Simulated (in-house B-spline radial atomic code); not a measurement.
Ionising Hs7+ with different functionals

Computed with a radial B-spline atomic code at the basis-set limit: scalar-relativistic (spin-free X2C) Hamiltonian, Fermi nucleus of rms radius 5.96664 fm, spin-polarised at highest spin, spherical fractional occupations for the functionals, and exact exchange of hybrids averaged over the configuration. The ionisation energy is the difference of two self-consistent energies, [Rn] 5f14 6d1 → [Rn] 5f14, without Breit or QED terms; ε is the level of the shell that loses the electron (its least bound occupied spin orbital). There is no spin-orbit coupling in this Hamiltonian.

```json
{"method": "PBE0", "rung": "global hybrid", "ΔSCF (eV)": "?", "-ε(6d) (eV)": "?"}
{"method": "B3LYP", "rung": "global hybrid", "ΔSCF (eV)": "90.57", "-ε(6d) (eV)": "85.14"}
{"method": "TPSSh", "rung": "global hybrid", "ΔSCF (eV)": "90.13", "-ε(6d) (eV)": "84.09"}
{"method": "BHandHLYP", "rung": "global hybrid", "ΔSCF (eV)": "90.40", "-ε(6d) (eV)": "87.09"}
{"method": "r2SCAN0", "rung": "global hybrid", "ΔSCF (eV)": "?", "-ε(6d) (eV)": "?"}
{"method": "B97-1", "rung": "global hybrid", "ΔSCF (eV)": "90.19", "-ε(6d) (eV)": "84.86"}
{"method": "HSE06", "rung": "range-separated hybrid", "ΔSCF (eV)": "90.32", "-ε(6d) (eV)": "84.90"}
{"method": "wB97X", "rung": "range-separated hybrid", "ΔSCF (eV)": "89.77", "-ε(6d) (eV)": "87.50"}
{"method": "CAM-B3LYP", "rung": "range-separated hybrid", "ΔSCF (eV)": "90.59", "-ε(6d) (eV)": "87.02"}
{"method": "LC-wPBE", "rung": "range-separated hybrid", "ΔSCF (eV)": "90.34", "-ε(6d) (eV)": "88.35"}
```

Question: What does r2SCAN0 give?

Answer: ΔSCF 90.03 eV, and -ε(6d) = 85.20 eV.

Question: What does PBE0 give?

Answer: ΔSCF 90.35 eV, and -ε(6d) = 85.36 eV.

Question: Among the functionals, which spreads more, the ΔSCF values or the orbital energies?

Answer: The orbital energies: ΔSCF values span about 0.82 eV and the orbital energies 4.25 eV; here energy differences depend much less on the functional than eigenvalues do.

Question: How do they compare with the NIST value?

Answer: NIST lists 91.7 eV ± 0.5 (semi-empirical, ground level to ground level). Errors run from -1.93 to -1.11 eV. The correlated functionals all miss on the same side by more than they spread, so the cause is common to them (spin-orbit coupling, Breit-QED terms, multiplet and fine-structure energies, or a listed next ion that isn't the cheapest removal here) and closeness doesn't rank the functionals.

Time and hardware: 10 timed runs behind this took 1.1 to 6.3 s of wall time each (median 1.4 s), on one thread (processor not recorded).
